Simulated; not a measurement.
Reaction R1 → P1, each structure at its B3LYP-D3(BJ)/def2-TZVP stationary point, reached from a drawn start; harmonic modes at that level show minima.
R1, BGeH7O2 (SMILES B[O][GeH3].O) (charge 0, multiplicity 1, Z-matrix in Å and degrees):
```
O
B 1 1.3510
H 2 1.1997 1 117.51
H 2 1.2010 3 120.51 1 171.91
Ge 1 1.8011 2 125.23 3 -175.24
H 5 1.5351 1 106.58 2 109.69
H 5 1.5360 6 111.10 1 -114.80
H 5 1.5365 6 112.08 7 -126.22
O 2 2.5022 3 91.94 4 90.04
H 9 0.9638 2 104.13 3 -61.30
H 9 0.9639 10 105.67 2 -101.28
```
P1, BGeH7O2 (SMILES BO.[OH][GeH3]) (charge 0, multiplicity 1):
```xyz
11

B     -1.93216    -1.00921     1.41058
H     -2.61334    -1.86709     1.88895
H     -2.41768    -0.01894     0.93045
O     -0.60151    -1.18062     1.42152
H     -0.10804    -0.44115     1.01232
Ge     1.55342     0.55572    -1.43504
H      2.51484     1.72454    -1.70696
H      0.52507     0.41542    -2.56984
H      2.28713    -0.75316    -1.14241
O      0.67299     0.89383     0.11149
H      0.11947     1.68067     0.07904
```

P less R. No zero-point or thermal terms; no spin–orbit coupling. One arrangement of each flexible species, with no search for the lowest. No counterpoise correction.

Correlated levels freeze the cores. In cc and def2 sets filled d and f shells under p-block atoms count as core.

Run with an electronic-structure code (Gaussian orbitals). No computed number here is a measurement.

Total energies in hartree:

| structure | PBE/def2-TZVPPD | PBE0/def2-TZVPPD | CCSD(T)/aug-cc-pVTZ |
|---|---|---|---|
| R1 | -2256.097155 | -2256.163276 | -2254.826443 |
| P1 | -2256.103327 | -2256.169045 | -2254.830670 |

Question: Work out the reaction energy at each level in kcal/mol (1 hartree = 627.50947 kcal/mol), and say how far PBE/def2-TZVPPD lies from CCSD(T)/aug-cc-pVTZ.

Answer: 
- PBE/def2-TZVPPD: (-2256.103327) − (-2256.097155) = -0.006172 hartree = -3.87 kcal/mol
- PBE0/def2-TZVPPD: (-2256.169045) − (-2256.163276) = -0.005769 hartree = -3.62 kcal/mol
- CCSD(T)/aug-cc-pVTZ: (-2254.830670) − (-2254.826443) = -0.004227 hartree = -2.65 kcal/mol
PBE/def2-TZVPPD less CCSD(T)/aug-cc-pVTZ: -1.22 kcal/mol. CCSD(T)/aug-cc-pVTZ is the level counted from, the highest shown, and no exact or measured value.

The program is a code for electronic structure.
